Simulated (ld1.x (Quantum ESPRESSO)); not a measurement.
## Building the TM potential for palladium (PBEsol, scalar-relativistic).

ld1.x (Quantum ESPRESSO) 7.5 input, shortened:

```
&input
   title='Pd', zed=46., rel=1, dft='PBESOL', iswitch=3,
   config='[Kr] 4d10 5s0 5p-2'
 /
 &inputp
   pseudotype=2, tm=.true., lloc=0,
   nlcc=.true., new_core_ps=.true.
 /
3
5P  2  1  -2.00   0.40  2.50  2.50  0.0
4D  3  2  10.00   0.00  1.70  1.70  0.0
5S  1  0   0.00   0.00  2.65  2.65  0.0
 &test
   configts(1)='4d10 5s0'
 /
```

All-electron outer shells of the reference configuration (PBEsol, scalar-relativistic, ld1.x):

```json
{"shell": "4p", "level (eV)": "-51.14", "outermost node (bohr)": "0.46", "outermost maximum (bohr)": "0.91"}
{"shell": "4d", "level (eV)": "-4.05", "outermost node (bohr)": "0.45", "outermost maximum (bohr)": "1.10"}
{"shell": "5s", "level (eV)": "-3.30", "outermost node (bohr)": "1.15", "outermost maximum (bohr)": "2.67"}
```

Results:

```json
{
 "Cutoffs needed": "60 Ry and 90 Ry (the cutoffs (Ry, on a coarse ladder) from which the occupation-weighted sum of valence levels, in a spherical-Bessel basis at the reference potential, stays within 10 and 1 mRy of its value at 400 Ry)",
 "Ghost test": "no extra level below or beside the all-electron valence levels (p, d, s, f tested) (spherical-Bessel basis up to 400 Ry, 20 bohr box)",
 "Largest excitation error": "-2887 meV (all-electron minus pseudo) for 4d6 5s0, out of 7 test configurations"
}
```

Generation and tests took about 1.3 s on one core of a shared server CPU.
